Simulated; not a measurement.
**Nudged elastic band run: C19O**

Input:

```yaml
crystal:
  lattice:
    - [7.398, 0.0, 0.0]
    - [-3.699, 6.406856, 0.0]
    - [0.0, 0.0, 13.0]
  atoms:
    - { symbol: C, position: [0.0050757, -0.00251212, 0.06030399] }
    - { symbol: C, position: [0.22509936, 0.10750326, 0.06030827] }
    - { symbol: C, position: [0.00275618, 0.32982779, 0.06028494] }
    - { symbol: C, position: [0.22742376, 0.44218139, 0.0602622] }
    - { symbol: C, position: [0.00411157, 0.66550332, 0.06032748] }
    - { symbol: C, position: [0.22608101, 0.77647388, 0.06030981] }
    - { symbol: C, position: [0.33605781, -0.00350202, 0.06032126] }
    - { symbol: C, position: [0.56075585, 0.10882786, 0.06031718] }
    - { symbol: C, position: [0.33742537, 0.33218023, 0.06028416] }
    - { symbol: C, position: [0.55936343, 0.44313814, 0.06030628] }
    - { symbol: C, position: [0.33839159, 0.66410482, 0.0602738] }
    - { symbol: C, position: [0.55840521, 0.77412759, 0.06028715] }
    - { symbol: C, position: [0.67076527, -0.00118614, 0.06030488] }
    - { symbol: C, position: [0.89271893, 0.10981631, 0.06029734] }
    - { symbol: C, position: [0.6717262, 0.33079548, 0.06032868] }
    - { symbol: C, position: [0.89176348, 0.44078672, 0.06032581] }
    - { symbol: C, position: [0.66937259, 0.66315225, 0.06030039] }
    - { symbol: C, position: [0.89408319, 0.77551462, 0.06031594] }
    - { symbol: C, position: [0.07531295, 0.57516658, 0.34427471] }
    - { symbol: O, position: [-0.02592613, 0.62742954, 0.38565076] }
basis:
  ecutwfc: 420.0
kpoints:
  mp_grid: { grid: [2, 2, 1] }
hamiltonian:
  xc: pbe
scf:
  occupations: { method: gaussian, width: 0.02 }
  lower_state_search: "off"
neb:
  images: 5
  f_tol: 0.05
  initial_path: idpp
  max_iterations: 36
  final_atoms:
    - { symbol: C, position: [-0.01354643, -0.0031144, 0.06670568] }
    - { symbol: C, position: [0.20997297, 0.11033382, 0.06027807] }
    - { symbol: C, position: [-0.01289165, 0.32969948, 0.0694833] }
    - { symbol: C, position: [0.20661703, 0.43679483, 0.07264749] }
    - { symbol: C, position: [-0.01625069, 0.66446325, 0.06807308] }
    - { symbol: C, position: [0.20751781, 0.78329576, 0.07994813] }
    - { symbol: C, position: [0.32325739, 0.0052255, 0.06470677] }
    - { symbol: C, position: [0.54400192, 0.1108105, 0.0679712] }
    - { symbol: C, position: [0.32111733, 0.33299285, 0.06477723] }
    - { symbol: C, position: [0.54192041, 0.4392527, 0.07163875] }
    - { symbol: C, position: [0.3095097, 0.65662448, 0.10255144] }
    - { symbol: C, position: [0.54353544, 0.77953457, 0.10737226] }
    - { symbol: C, position: [0.65411345, 0.00248018, 0.07928891] }
    - { symbol: C, position: [0.87366267, 0.10750283, 0.07104055] }
    - { symbol: C, position: [0.65437704, 0.33373959, 0.06749053] }
    - { symbol: C, position: [0.87684562, 0.44300627, 0.07171193] }
    - { symbol: C, position: [0.65636438, 0.66261528, 0.09390347] }
    - { symbol: C, position: [0.87860774, 0.77745006, 0.06937345] }
    - { symbol: C, position: [0.21271178, 0.71056186, 0.19181611] }
    - { symbol: O, position: [0.62114867, 0.72413789, 0.196914] }
  order_check: true
```

Command:

```bash
$ dft run input.yaml --threads 1 --pin off --max-ram 3072MiB --backend cpu --events-out ev --progress --plain --runs-dir out
```

Output, in part (warnings, iteration lines):

```
NEB end point (image 0): max|allowed force component| = 2.517e-2 eV/Å (the criterion of neb.relax_end_points is 1.000e-2)
NEB end point (image 6): max|allowed force component| = 4.772e-3 eV/Å (the criterion of neb.relax_end_points is 1.000e-2)
NEB iter   1: max|band force component| = 1.053e1 eV/Å  barrier→ = 11.1258 eV  barrier← = 3.6564 eV  Δτ_max = 0.2000 Å  (86 SCF iters)
NEB iter   2: max|band force component| = 9.331e0 eV/Å  barrier→ = 9.6903 eV  barrier← = 2.2208 eV  Δτ_max = 0.2000 Å  (61 SCF iters)
NEB iter   3: max|band force component| = 5.813e1 eV/Å  barrier→ = 8.3779 eV  barrier← = 0.9085 eV  Δτ_max = 0.1016 Å  (53 SCF iters)
NEB iter   4: max|band force component| = 1.586e1 eV/Å  barrier→ = 7.5646 eV  barrier← = 0.0951 eV  Δτ_max = 0.2000 Å  (49 SCF iters)
NEB iter   5: max|band force component| = 1.270e1 eV/Å  barrier→ = 7.4694 eV  barrier← = 0.0000 eV  Δτ_max = 0.1035 Å  (46 SCF iters)
NEB iter   6: max|band force component| = 1.723e0 eV/Å  barrier→ = 7.4694 eV  barrier← = 0.0000 eV  Δτ_max = 0.1029 Å  (42 SCF iters)
NEB iter   7: max|band force component| = 1.531e0 eV/Å  barrier→ = 7.4694 eV  barrier← = 0.0000 eV  Δτ_max = 0.1014 Å  (40 SCF iters)
NEB iter   8: max|band force component| = 5.351e-1 eV/Å  barrier→ = 7.4694 eV  barrier← = 0.0000 eV  Δτ_max = 0.1962 Å  (39 SCF iters)
[... lines left out ...]
NEB iter  21: max|band force component| = 1.063e-1 eV/Å  barrier→ = 7.8099 eV  barrier← = 0.3404 eV  CI = image 5  Δτ_max = 0.0163 Å  (36 SCF iters)
NEB iter  22: max|band force component| = 1.430e-1 eV/Å  barrier→ = 7.8091 eV  barrier← = 0.3396 eV  CI = image 5  Δτ_max = 0.0081 Å  (32 SCF iters)
NEB iter  23: max|band force component| = 6.724e-2 eV/Å  barrier→ = 7.8088 eV  barrier← = 0.3393 eV  CI = image 5  Δτ_max = 0.0055 Å  (30 SCF iters)
```

The run converged. Neighbouring images differ by up to 6.6 eV, so the band resolves the path poorly. By the program's own check the climbing image is of a kind that is not told: the force calls were inconclusive, a negative curvature could not be distinguished from the path's own, the only one lies far off the path, or fixed occupations may fill a level only in part (lowest curvatures found: -5.31 and 1.40 eV/Å²). Limits of this set-up: coarse k mesh, slab without dipole correction, no dispersion correction for a molecule that may bind weakly.

Final band (atoms are numbered from 1 in the order of the input):

```tsv
image	path coordinate (Å)	energy (eV)	C19–O20 (Å)	C6–C19 (Å)	C11–C19 (Å)
0	0.00	0.00	1.14	3.93	4.07
1	1.44	0.00	1.14	3.84	3.92
2	2.89	0.00	1.14	3.83	3.75
3	4.33	0.03	1.14	3.53	3.33
4	5.77	1.20	1.17	2.54	2.25
5	7.21	7.81	2.61	1.65	1.49
6	7.68	7.47	2.97	1.56	1.52
```

Time of the run: 29 min on 1 thread of Arm Neoverse V1, with other jobs on the host, peak memory 1.1 GiB.
